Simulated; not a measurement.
Reactions of F2H2NOTa, SMILES `[NH2][Ta](=[O])([F])[F]`.

Calculated with an electronic-structure code (gas phase, PBE0-D4/def2-TZVP geometries, no zero-point term in ΔE). CCSD(T)/CBS adds triple-zeta CCSD(T) − MP2 to the extrapolated MP2 energy (def2 sets, frozen cores). This one scheme is used for every species. DFT in def2-TZVPP. Elements past krypton have def2 core potentials. For Ta outer-core shells are correlated without core-valence functions, which leaves a few kJ/mol of doubt a bond. One conformer a species, not always the lowest.

| reaction | PBE0-D4 (kJ/mol) | CCSD(T)/CBS(def2) (kJ/mol) |
| --- | --- | --- |
| `[NH2][Ta](=[O])([F])[F]` + CH₃OH → `C[O][Ta](=[O])([F])[F]` + NH₃ | -54 | -56 |
| `[NH2][Ta](=[O])([F])[F]` + H–F → `[O]=[Ta]([F])([F])[F]` + NH₃ | -66 | -60 |
| `[NH2][Ta](=[O])([F])[F]` → `[NH]=[Ta]([OH])([F])[F]` | 57 | 54 |
| `[NH2][Ta](=[O])([F])[F]` + NH₃ → `[NH2][Ta]([NH2])(=[O])[F]` + H–F | 82 | 76 |
| `[NH2][Ta](=[O])([F])[F]` + CH₄ → `[CH3][Ta]([NH2])(=[O])[F]` + H–F | 184 | 177 |
| `[NH2][Ta](=[O])([F])[F]` + H₂O → `[O]=[Ta]([OH])([F])[F]` + NH₃ | -42 | -39 |
| `[NH2][Ta](=[O])([F])[F]` + H₂O → `[NH2][Ta](=[O])([OH])[F]` + H–F | 33 | 30 |
| `[NH2][Ta](=[O])([F])[F]` + CH₄ → `[CH3][Ta](=[O])([F])[F]` + NH₃ | 108 | 108 |

Largest T1 diagnostic: 0.020, for `[O]=[Ta]([F])([F])[F]`.

Wall times of runs on species here (2 to 10 atoms): PBE0-D4/def2-TZVPP single point (14 runs), 0.15 to 3.7 s each on 2 to 4 threads; PBE0-D4/def2-TZVP vibrational analysis (14 runs), 0.8 s to 2.6 min each on 2 to 4 threads, plus one NVIDIA H100 GPU for 2 of the runs. They ran on various AMD EPYC, Arm Neoverse and Intel Xeon processors (where recorded). Some hosts and some GPUs were shared, and the program was a development build.
